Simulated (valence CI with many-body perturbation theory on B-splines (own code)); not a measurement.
# Which ion has this spectrum?

A relativistic CI+MBPT calculation for an atom or ion with 66 electrons gives these levels (cm⁻¹):

```csv
J,Parity,E,g
2,even,0,1.34
0,even,57271,
2,odd,1193512,1.05
0,odd,1210499,
1,odd,1217016,1.11
3,odd,1219321,1.09
1,even,1446356,1.50
4,odd,1453693,1.25
2,even,1472965,1.16
2,odd,1481261,1.24
3,odd,1545900,1.21
1,odd,1569456,1.06
2,odd,2261225,1.49
1,odd,2340104,1.18
```

The energies are calculated, and their last digits are not significant.

(1) Which is it?
A. Sg40+
B. Db39+
C. Rf38+
D. Bh41+

Answers

(1) A. Sg40+, ground level (5s^2 5p1/2^2 5p3/2^2) J=2.

Run time: the calculation behind this took 7.7 min on one thread of Intel Xeon at 2.3 GHz. The host was shared with other jobs, which can slow a run.
